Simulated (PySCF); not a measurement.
C₂HCl₂, SMILES ClC=[C]Cl (connectivity only; charge and spin as stated), charge +1, multiplicity 1. Heavy atoms are numbered as in [Cl:1][C:2]=[CH:3][Cl:4]. Hydrogens are named by the atom that carries them.

Geometry: PBE0-D3(BJ)/def2-SVP. The spin state was assumed, not searched. The isomer is the one that the SMILES or the coordinates give; other isomers of the formula were not compared.

Calculation: PBE/def2-TZVPD run with PySCF.

Mulliken values depend strongly on the basis, most of all with diffuse functions as here. ESP charges are fitted to the potential on shells at 1.4 to 2.0 van der Waals radii. Atomic charges (e), one atom of each kind:

| atom | meta-Löwdin | Mulliken | ESP fit |
|---|---|---|---|
| Cl1 | 0.53 | 0.15 | 0.52 |
| C2 | 0.14 | 0.46 | 0.16 |
| C3 (CH) | -0.12 | 0.08 | -0.34 |
| Cl4 | 0.21 | 0.00 | 0.29 |
| H on C3 | 0.24 | 0.32 | 0.37 |
